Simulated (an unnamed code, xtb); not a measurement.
## CHF2SeSi: 6 structures ranked

6 gas-phase structures of CHF2SeSi, found in a search over its isomers (lower ones may exist). Each was relaxed with GFN2-xTB; where two conformers were screened, the lower at r2SCAN-D4/def2-SVP is listed:

A. `F[SiH](F)[C]=[Se]`, a doublet
B. `F[Si]1(F)[CH][Se]1`, a doublet
C. `F[Si](F)=[C][SeH]`, a doublet
D. `F[Si](F)C=[Se]`, a doublet
E. `F[C@@H]1[Se][Si]1F`, a doublet
F. a doublet given by its coordinates

F (Å):

| atom | x (Å) | y (Å) | z (Å) |
| --- | --- | --- | --- |
| C | -2.9573 | 1.1942 | 0.4378 |
| F | -3.8247 | 0.2056 | 0.6649 |
| F | -1.8464 | -0.2997 | -1.5778 |
| Se | -0.2062 | 2.5302 | -1.3823 |
| Si | -1.6755 | 1.1170 | -0.8520 |
| H | -3.1050 | 2.0296 | 1.1054 |

Close contacts (Å): C1–F2 1.33, C1–Si5 1.82, F3–Si5 1.60, Se4–Si5 2.11, C1–H6 1.08.

Problem. Make a reasoned guess at their ranking by r2SCAN-D4/def2-SVP single-point energy.

Solution. Calculated order at r2SCAN-D4/def2-SVP: B (0.0), A (30.1), D (47.5), F (84.5), E (135.4), C (199.1) kJ/mol.

Energies above the lowest of each column, in kJ/mol; the last columns are at B3LYP-D3(BJ)/def2-SVP geometries and were run for some of them only (a dash: not run or not comparable):

```tsv
structure	GFN2-xTB	HF/STO-3G	r2SCAN-D4/def2-SVP	B3LYP-D3(BJ)/def2-SVP	CCSD(T)/def2-SVP
B	29.0	46.3	0.0	0.0	0.0
A	5.1	10.5	30.1	42.7	30.6
D	0.0	91.9	47.5	55.2	63.7
F	60.4	0.0	84.5	–	–
E	124.6	27.0	135.4	–	–
C	117.9	314.8	199.1	–	–
```

CCSD(T)/def2-SVP puts B lowest of those it was run on; GFN2-xTB picks D, HF/STO-3G picks F. Some further structures that were screened fall inside this span and aren't listed. Flexible structures stand in one conformer each, not always the lowest. Frequencies (B3LYP-D3(BJ)/def2-SVP) were run for A, B, D alone. Open shells are spin-unrestricted, some with notable spin contamination.

Over these structures GFN2-xTB departs from r2SCAN-D4/def2-SVP by 25.2 kJ/mol on average once a common shift is removed. The r2SCAN-D4/def2-SVP energy: about 3.3 s on a shared host (unnamed code).

Hardware used for the timed runs behind this: 2 threads of Intel Xeon Platinum 8259CL (Skylake/Cascade Lake). The machines were shared with other jobs. The unnamed code was a development build.
